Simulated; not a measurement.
A geometry optimisation was started from the structure below. Ge2H10Si2 (intended: SMILES [SiH3][SiH]([GeH3])[GeH3]), positions of Si2 and Ge3 exchanged.

```xyz
14

Si     0.0126     1.9779    -0.7858
Si    -1.8817    -1.0606     0.1589
Ge    -0.0309     0.2452     0.6194
Ge     1.8837    -1.0170     0.3293
H     -1.2085     2.7779    -0.6108
H      0.0809     1.4780    -2.1669
H      1.1940     2.8057    -0.5021
H     -0.0992     0.7315     2.0051
H     -3.1661    -0.2127     0.3421
H     -1.7958    -1.5653    -1.3039
H     -1.9093    -2.2712     1.1263
H      1.8518    -2.2276     1.2965
H      3.1263    -0.1398     0.6268
H      1.9420    -1.5219    -1.1349
```
Charge 0, spin multiplicity 1.

Question: Where does a relaxation with PBE/def2-TZVP, restricted take it?

Answer: After 7 energy evaluations the energy has fallen by 10.5 kcal/mol and it keeps the bonding that the shown geometry already has, which is not the intended one, SMILES [SiH3][GeH]([SiH3])[GeH3]. The end point (Cs): minimum.

Final geometry:
Distances (Å): Si1–Ge3 2.394, Si1–H5 1.497, Si1–H6 1.496, Si1–H7 1.496, Si2–Ge3 2.394, Si2–H9 1.497, Si2–H10 1.496, Si2–H11 1.496, Ge3–Ge4 2.445, Ge3–H8 1.555, Ge4–H12 1.548, Ge4–H13 1.548, Ge4–H14 1.548; angles (°): Ge3–Si1–H5 110.7, Ge3–Si1–H6 109.6, Ge3–Si1–H7 110.4, H5–Si1–H6 108.6, H5–Si1–H7 108.8, H6–Si1–H7 108.7, Ge3–Si2–H9 110.7, Ge3–Si2–H10 109.6, Ge3–Si2–H11 110.4, H9–Si2–H10 108.6, H9–Si2–H11 108.8, H10–Si2–H11 108.7, Si1–Ge3–Si2 111.4, Si1–Ge3–Ge4 110.4, Si1–Ge3–H8 108.5, Si2–Ge3–Ge4 110.4, Si2–Ge3–H8 108.5, Ge4–Ge3–H8 107.6, Ge3–Ge4–H12 110.6, Ge3–Ge4–H13 110.6, Ge3–Ge4–H14 110.1, H12–Ge4–H13 108.6, H12–Ge4–H14 108.4, H13–Ge4–H14 108.4.

The intended structure (SMILES [SiH3][SiH]([GeH3])[GeH3]) lies 5.32 kcal/mol higher at this level. Bonds are judged by distance (1.2 times the sum of covalent radii, 1.32 for bridging hydrogen, 1.5 where pieces are held stiffly; atoms across a flat four-ring of two O, N, S or halogen bridges, and doubly bridged s-block atoms, are not joined).
